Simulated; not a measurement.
No+, 101 electrons, occupied as [Rn] 5f14 7s1. Method: scalar-relativistic Kohn-Sham, PBEsol, spin-unpolarised, spherical densities, point nucleus; computed with a radial shooting solver on a logarithmic mesh with Libxc functionals.

Radial electron density D(r) = 4 pi r^2 rho(r):

```
   r/bohr * D(r) (the largest magnitude, 201, reaches the edge; | marks zero)
 0.002163 |                       *
 0.003003 |                              *
 0.004202 |                                     *
 0.005833 |                                         *
 0.008097 |                                        *
  0.01124 |                                     *
   0.0156 |                                   *
  0.02183 |                                          *
  0.03031 |                                                     *
  0.04208 |                                                      *
  0.05841 |                                             *
  0.08108 |                                                 *
   0.1126 |                                                      *
   0.1575 |                                      *
   0.2187 |                                       *
   0.3035 |                                  *
   0.4214 |                *
   0.5849 |              *
    0.812 |          *
    1.136 |     *
    1.577 |  *
     2.19 |*
     3.04 *
     4.22 *
    5.858 *
    8.197 *
```

D(r) has 5 maxima, at r = 0.00679, 0.0361, 0.103, 0.247, 0.562 bohr, and minima at 0.0145, 0.0643, 0.179, 0.502 bohr, inside which lie 1.81, 10.72, 30.33, 63.52 electrons.

Run time: the run behind this took 0.22 s of wall time on one thread (processor not recorded).
